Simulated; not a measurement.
Reaction (ligand exchange at the Si–N bond): `O=C(S)N[SiH3]` + `N=CCl` → `[SiH3]/N=C/Cl` + `NC(=O)S`

Computed with an electronic-structure code on PBE0-D4/def2-TZVP structures; ΔE is electronic, products minus reactants. CCSD(T)/CBS is the MP2 limit (def2-TZVPP, def2-QZVPP) plus CCSD(T) − MP2 in def2-TZVPP, frozen cores. This one scheme is used for every species. Functionals use def2-TZVPP. One conformer a species, not always the lowest.

Is it downhill or uphill in electronic energy at CCSD(T)/CBS, and by how much? (An estimate is asked.)

Computed: Uphill: ΔE = +0.10 eV.

What do these levels give: r2SCAN-D4, PBE0-D4, B2PLYP, r2SCAN, HF/def2-TZVPP, HF/def2-QZVPP? (Best estimate.)

Computed: r2SCAN-D4 0.02, PBE0-D4 0.03, B2PLYP 0.03, r2SCAN 0.01, HF/def2-TZVPP 0.03, HF/def2-QZVPP 0.04 eV.

Largest T1 diagnostic among the species: 0.015.

The D4 term adds +0.03 eV with B3LYP and +0.02 eV with PBE0; it sums over pairs of atoms, weighted by their polarisabilities, and B3LYP, whose exchange is more repulsive, gets the larger term. In def2-TZVPP, CCSD(T) changes the Hartree–Fock value by +0.07 eV (the triples alone add +0.00 eV) and MP2 changes it by +0.04 eV.

B3LYP here is the variant with VWN-RPA as its local correlation; programs differ in this.

Wall times of runs on species here (5 to 10 atoms): PBE0-D4/def2-TZVPP single point (4 runs), 1.2 to 3.1 s each on 2 to 4 threads; PBE0-D4/def2-TZVP vibrational analysis (3 runs), 28 to 90 s each on 2 threads. They ran on Arm Neoverse V1 or Arm Neoverse V2. The hosts were shared, so the times are rough. The program was a development build.
